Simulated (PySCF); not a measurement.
# A series of derivatives of N[SiH](N)N[SiH2]O

Parent skeleton `[NH2:1][SiH:2]([NH2:3])[NH:4][SiH2:5][OH:6]`; one hydrogen on atom 5 is replaced by X. Hydrogens on one atom are averaged.

[PySCF 2.14.0 with density-fitted response routines: PBE0/pcSseg-1 with gauge-including orbitals; GFN2-xTB geometry; gas phase; one computed conformer; no relativistic terms; rapidly exchanging positions averaged]

Scale: 15N against NH3; TMS for 29Si and 1H; 17O vs H2O (reference shieldings calculated alike).

Parent (X = H): N1 25.0, Si2 -33.4, N3 25.0, N4 52.1, Si5 -27.0, O6 32.1, H(Si2) 5.26, H(Si5) 5.29 ppm. Effects are Δδ = δ(X) − δ(H), positive for deshielding.

Four derivatives gave (Δδ, ppm):
```tsv
compound	N1	Si2	N3	N4	Si5	O6	H(Si2)	H(Si5)
1	+10.5	-0.1	-0.2	+1.0	-13.6	+38.7	-0.26	-0.04
2	-8.5	-2.4	+10.9	+11.6	+9.6	+16.8	-0.14	-0.26
3	+14.8	+0.4	+8.4	-7.0	+14.0	+26.5	+0.07	-0.05
4	-4.7	+0.9	+18.9	+3.6	-6.7	+7.7	-0.29	-0.19
```

Their substituents are CH3, NHCH3, OCOCH3, allyl. Which is which?

## Answers

1: X = OCOCH3 (CC(=O)O[Si@H](O)N[SiH](N)N); 2: X = CH3 (C[Si@H](O)N[SiH](N)N); 3: X = allyl (C=CC[Si@H](O)N[SiH](N)N); 4: X = NHCH3 (CN[Si@@H](O)N[SiH](N)N).

Experimental scales use liquid or dissolved standards, which lie at an offset from isolated NH3 (liquid NH3: subtract about 20 ppm) and H2O (liquid H2O: subtract about 36 ppm).

Timing: 5 timed runs behind this (PBE0/pcSseg-1 NMR shielding; inputs of 15 to 22 atoms) took 27 to 78 s of wall time each (median 55 s), on one thread of Arm Neoverse V1. The hosts were shared, so the times are rough.
